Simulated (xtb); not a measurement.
xtb input (GFN2-xTB):

```bash
xtb mol.xyz --gfn 2 --sp --chrg 0 --uhf 0
```
mol.xyz:
```
11

I      1.32049962     0.13474548     0.07999786
C     -0.75126464    -0.01227634    -0.06404190
C     -1.60830040     0.95826247    -0.42044487
C     -2.96649703     0.40981651    -0.38477349
C     -2.92596413    -0.87990727    -0.00995439
C     -1.49884108    -1.28013373     0.23359515
H     -1.35392093     1.97211365    -0.68934297
H     -3.85347076     0.97727564    -0.62786589
H     -3.76528001    -1.54837085     0.10692962
H     -1.17879047    -2.10015202    -0.41744704
H     -1.32981394    -1.61694678     1.26155677
```

Output:

```
           -------------------------------------------------
          |                Calculation Setup                |
           -------------------------------------------------

           -------------------------------------------------
          |                 G F N 2 - x T B                 |
           -------------------------------------------------

        Reference                      10.1021/acs.jctc.8b01176
      * Hamiltonian:
        H0-scaling (s, p, d)           1.850000    2.230000    2.230000
        zeta-weighting                 0.500000
      * Dispersion:
        s8                             2.700000
        a1                             0.520000
        a2                             5.000000
        s9                             5.000000
      * Repulsion:
        kExp                           1.500000    1.000000
        rExp                           1.000000
      * Coulomb:
        alpha                          2.000000
        third order                    shell-resolved
        anisotropic                    true
        a3                             3.000000
        a5                             4.000000
        cn-shift                       1.200000
        cn-exp                         4.000000
        max-rad                        5.000000

          ...................................................
          :                      SETUP                      :
          :.................................................:
          :  # basis functions                  35          :
          :  # atomic orbitals                  34          :
          :  # shells                           18          :
          :  # electrons                        32          :
          :  max. iterations                   250          :
          :  Hamiltonian                  GFN2-xTB          :
          :  restarted?                      false          :
          :  GBSA solvation                  false          :
          :  PC potential                    false          :
          :  electronic temp.          300.0000000     K    :
          :  accuracy                    1.0000000          :
          :  -> integral cutoff          0.2500000E+02      :
          :  -> integral neglect         0.1000000E-07      :
          :  -> SCF convergence          0.1000000E-05 Eh   :
          :  -> wf. convergence          0.1000000E-03 e    :
          :  Broyden damping             0.4000000          :
          :  net charge                          0          :
          :  unpaired electrons                  0          :
          ...................................................

 iter      E             dE          RMSdq      gap      omega  full diag
   1    -17.2478309 -0.172478E+02  0.697E+00    3.53       0.0  T
   2    -17.2560116 -0.818063E-02  0.452E+00    3.39       1.0  T
   3    -17.1987804  0.572312E-01  0.308E+00    3.63       1.0  T
   4    -17.2636148 -0.648344E-01  0.688E-01    3.46       1.0  T
   5    -17.2636510 -0.361459E-04  0.408E-01    3.44       1.0  T
   6    -17.2637931 -0.142167E-03  0.225E-01    3.44       1.0  T
   7    -17.2639293 -0.136168E-03  0.149E-01    3.44       1.0  T
   8    -17.2639475 -0.182007E-04  0.593E-02    3.45       1.0  T
   9    -17.2639535 -0.599597E-05  0.124E-02    3.45       2.4  T
  10    -17.2639537 -0.218290E-06  0.570E-03    3.45       5.3  T
  11    -17.2639537 -0.960711E-08  0.160E-03    3.45      18.8  T
  12    -17.2639537 -0.875385E-09  0.592E-04    3.45      50.9  T
  13    -17.2639537 -0.251035E-09  0.342E-04    3.45      88.3  T

   *** convergence criteria satisfied after 13 iterations ***

         #    Occupation            Energy/Eh            Energy/eV
      -------------------------------------------------------------
         1        2.0000           -0.7376164             -20.0716
       ...           ...                  ...                  ...
        10        2.0000           -0.4747662             -12.9190
        11        2.0000           -0.4662022             -12.6860
        12        2.0000           -0.4590240             -12.4907
        13        2.0000           -0.4496050             -12.2344
        14        2.0000           -0.4261652             -11.5965
        15        2.0000           -0.4078134             -11.0972
        16        2.0000           -0.3847693             -10.4701 (HOMO)
        17                         -0.2579439              -7.0190 (LUMO)
        18                         -0.2161295              -5.8812
        19                         -0.1713948              -4.6639
        20                          0.0190515               0.5184
        21                          0.0230134               0.6262
       ...                                ...                  ...
        34                          0.6616381              18.0041
      -------------------------------------------------------------
                  HL-Gap            0.1268254 Eh            3.4511 eV
             Fermi-level           -0.3213566 Eh           -8.7446 eV

 SCC (total)                   0 d,  0 h,  0 min,  0.011 sec
 SCC setup                      ...        0 min,  0.000 sec (  0.839%)
 Dispersion                     ...        0 min,  0.000 sec (  0.561%)
 classical contributions        ...        0 min,  0.000 sec (  0.178%)
 integral evaluation            ...        0 min,  0.001 sec ( 10.641%)
 iterations                     ...        0 min,  0.007 sec ( 60.079%)
 molecular gradient             ...        0 min,  0.003 sec ( 26.939%)
 printout                       ...        0 min,  0.000 sec (  0.644%)

         :::::::::::::::::::::::::::::::::::::::::::::::::::::
         ::                     SUMMARY                     ::
         :::::::::::::::::::::::::::::::::::::::::::::::::::::
         :: total energy             -17.023073070450 Eh    ::
         :: gradient norm              0.020012323326 Eh/a0 ::
         :: HOMO-LUMO gap              3.451094932308 eV    ::
         ::.................................................::
         :: SCC energy               -17.263947068282 Eh    ::
         :: -> isotropic ES            0.003592488206 Eh    ::
         :: -> anisotropic ES          0.001136317564 Eh    ::
         :: -> anisotropic XC          0.009348405979 Eh    ::
         :: -> dispersion             -0.008675111459 Eh    ::
         :: repulsion energy           0.240873997832 Eh    ::
         :: add. restraining           0.000000000000 Eh    ::
         :: total charge              -0.000000000000 e     ::
         :::::::::::::::::::::::::::::::::::::::::::::::::::::

           -------------------------------------------------
          |                Property Printout                |
           -------------------------------------------------

    * Orbital Energies and Occupations

         #    Occupation            Energy/Eh            Energy/eV
      -------------------------------------------------------------
         1        2.0000           -0.7376164             -20.0716
       ...           ...                  ...                  ...
         4        2.0000           -0.6150014             -16.7350
         5        2.0000           -0.5634643             -15.3326
         6        2.0000           -0.5562955             -15.1376
         7        2.0000           -0.5376974             -14.6315
         8        2.0000           -0.5246649             -14.2769
         9        2.0000           -0.4763288             -12.9616
        10        2.0000           -0.4747662             -12.9190
        11        2.0000           -0.4662022             -12.6860
        12        2.0000           -0.4590240             -12.4907
        13        2.0000           -0.4496050             -12.2344
        14        2.0000           -0.4261652             -11.5965
        15        2.0000           -0.4078134             -11.0972
        16        2.0000           -0.3847693             -10.4701 (HOMO)
        17                         -0.2579439              -7.0190 (LUMO)
        18                         -0.2161295              -5.8812
        19                         -0.1713948              -4.6639
        20                          0.0190515               0.5184
        21                          0.0230134               0.6262
        22                          0.0230309               0.6267
        23                          0.0557933               1.5182
        24                          0.0859925               2.3400
        25                          0.1125024               3.0613
        26                          0.1154764               3.1423
        27                          0.1646700               4.4809
       ...                                ...                  ...
        34                          0.6616381              18.0041
      -------------------------------------------------------------
                  HL-Gap            0.1268254 Eh            3.4511 eV
             Fermi-level           -0.3213566 Eh           -8.7446 eV

     #   Z          covCN         q      C6AA      α(0)
     1  53 I        1.124    -0.129   381.491    33.717
     2   6 C        3.021     0.045    26.971     8.519
     3   6 C        3.081    -0.044    29.005     8.829
     4   6 C        2.997    -0.038    28.923     8.822
     5   6 C        2.973    -0.044    29.082     8.846
     6   6 C        3.942    -0.061    21.593     6.603
     7   1 H        0.926     0.043     2.410     2.428
     8   1 H        0.926     0.038     2.470     2.458
     9   1 H        0.926     0.040     2.454     2.450
    10   1 H        0.924     0.075     2.036     2.231
    11   1 H        0.924     0.075     2.036     2.231

 Mol. C6AA /au·bohr⁶  :       2808.678253
 Mol. C8AA /au·bohr⁸  :     124426.144721
 Mol. α(0) /au        :         87.134373

Wiberg/Mayer (AO) data.
largest (>0.10) Wiberg bond orders for each atom

 ---------------------------------------------------------------------------
     #   Z sym  total        # sym  WBO       # sym  WBO       # sym  WBO
 ---------------------------------------------------------------------------
     1  53 I    1.125 --     2 C    0.995
     2   6 C    3.943 --     3 C    1.761     6 C    1.031     1 I    0.995
                             5 C    0.112
     3   6 C    3.987 --     2 C    1.761     4 C    1.129     7 H    0.972
     4   6 C    3.988 --     5 C    1.805     3 C    1.129     8 H    0.970
     5   6 C    3.986 --     4 C    1.805     6 C    1.037     9 H    0.971
                             2 C    0.112
     6   6 C    3.998 --     5 C    1.037     2 C    1.031    11 H    0.933
                            10 H    0.933
     7   1 H    0.998 --     3 C    0.972
     8   1 H    0.999 --     4 C    0.970
     9   1 H    0.997 --     5 C    0.971
    10   1 H    0.994 --     6 C    0.933
    11   1 H    0.994 --     6 C    0.933
 ---------------------------------------------------------------------------

Topologies differ in total number of bonds
Writing topology from bond orders to xtbtopo.mol

molecular dipole:
                 x           y           z       tot (Debye)
 q only:       -0.650      -0.333       0.037
   full:       -1.157      -0.360      -0.000       3.079
molecular quadrupole (traceless):
                xx          xy          yy          xz          yz          zz
 q only:       -0.377       0.959       1.500      -0.192      -0.724      -1.123
  q+dip:       -3.385       0.582       4.712      -0.308      -1.829      -1.327
   full:       -2.324       0.888       3.063      -0.373      -1.095      -0.739

           -------------------------------------------------
          | TOTAL ENERGY              -17.023073070450 Eh   |
          | GRADIENT NORM               0.020012323326 Eh/α |
Note: The following floating-point exceptions are signalling: IEEE_UNDERFLOW_FLAG IEEE_DENORMAL
normal termination of xtb
          | HOMO-LUMO GAP               3.451094932308 eV   |
           -------------------------------------------------

------------------------------------------------------------------------
------------------------------------------------------------------------
 total:
 SCF:
```
